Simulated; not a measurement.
Calculated with an electronic-structure code (gas phase, PBE0-D4/def2-TZVP geometries, no zero-point term in ΔE). CBS: MP2 limit from def2 TZ/QZ plus the TZ coupled-cluster correction, frozen cores. Functionals use def2-TZVPP. HSE06 is defined as in plane-wave codes. For Ge outer-core shells are correlated without core-valence functions, which leaves a few kJ/mol of doubt a bond. Scalar relativity is left out up to krypton. Each species was taken in one conformer, which may not be the lowest.

Reaction (ligand exchange at the Si–C bond): `CC(C)[SiH2]Cl` + `CC[NH][GeH3]` → `CC[N]([GeH3])[SiH2]Cl` + `CCC`

```json
{"level": "PBE0-D4", "ΔE (kJ/mol)": "-76.3"}
{"level": "BHLYP-D4", "ΔE (kJ/mol)": "-87.3"}
{"level": "PBE", "ΔE (kJ/mol)": "-70.1"}
{"level": "HSE06", "ΔE (kJ/mol)": "-72.8"}
```

Task: What does CCSD(T)/CBS give? (An estimate is asked.)

Result: the program gave: -81.9 kJ/mol. The listed levels differ from it by 5.6, -5.4, 11.8, 9.1 kJ/mol.

Largest T1 diagnostic among the species: 0.011.

Leaving LDA and LC-ωPBE aside and taking each functional with its dispersion term where it has one, the values, not all of them listed here, spread over 13.5 kJ/mol, from BHLYP-D4 to PBE-D4. LDA lies −3.8 kJ/mol from PBE without D4. From BLYP to BHLYP (50 % exact exchange), in def2-TZVPP and without D4, ΔE moves by −6.5 kJ/mol. The D4 term adds −5.9 kJ/mol with B3LYP and −3.5 kJ/mol with PBE0; it sums over pairs of atoms, weighted by their polarisabilities, and B3LYP, whose exchange is more repulsive, gets the larger term.

B3LYP here is the variant with VWN-RPA as its local correlation; programs differ in this.

CCSD(T)/CBS has its own doubt, a few kJ/mol and more with outer-core shells, so smaller differences from it don't rank the levels.

Wall times of runs on species here (11 to 16 atoms): PBE-D4/def2-TZVPP single point (4 runs), 1.8 to 5.5 s each on 2 to 4 threads, plus one NVIDIA H100 GPU for one of the runs; PBE0-D4/def2-TZVP vibrational analysis (4 runs), 75 s to 3.6 min each on 2 to 4 threads, plus one NVIDIA H100 GPU for 2 of the runs. They ran on AMD EPYC 7B13 or AMD EPYC 7R13 (where recorded). Some hosts and some GPUs were shared with other jobs. The program was a development build.
